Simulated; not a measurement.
Results of a calculation; reference values are marked as such.
Mt63+, 46 electrons, occupied as [Kr] 4d10 (the NIST ground configuration). Level of theory: Dirac Kohn-Sham, LDA (Slater exchange, Perdew-Wang correlation), spin-unpolarised, spherical densities, finite nucleus; Fermi nuclear charge, rms radius 6.02 fm (estimated from 0.836 A^(1/3) + 0.57 fm) (a radial shooting solver on a logarithmic mesh with Libxc functionals).

Normalised radial functions P(r) = r R(r) (large component), r in bohr:

```
   r/bohr * 4p1/2, o 4d3/2 (the largest magnitude, 2.36, reaches the edge; | marks zero, & curves that meet)
  0.00134                             o *
 0.001703                             o  *
 0.002165                             o  *
 0.002731                             o   *
 0.003472                             o    *
 0.004413                             o     *
 0.005566                             o      *
 0.007075                             o        *
 0.008995                             |o        *
  0.01134                             |o         *
  0.01442                             | o         *
  0.01833                             |  o         *
  0.02312                             |    o     *
  0.02939                             |      &
  0.03736                             |*         o
  0.04712                      *      |             o
   0.0599               *             |                o
  0.07554           *                 |                o
  0.09603                *            |           o
   0.1221                             *o
    0.154                 o           |               *
   0.1957      o                      |                          *
   0.2488   o                         |                          *
   0.3138        o                    |                 *
   0.3989                  o          |      *
   0.5071                         o   | *
   0.6395                            o*
   0.8129                             &
```

4p1/2: eigenvalue -5617.9 eV, 2 radial nodes at r = 0.0386, 0.122 bohr, <r> = 0.223 bohr, 90 % of the charge inside 0.322 bohr. 4d3/2: eigenvalue -4554.8 eV, 1 radial node at r = 0.125 bohr, <r> = 0.244 bohr, 90 % of the charge inside 0.357 bohr.

Timing: the calculation behind this took 0.06 s of wall time on one thread (processor not recorded).
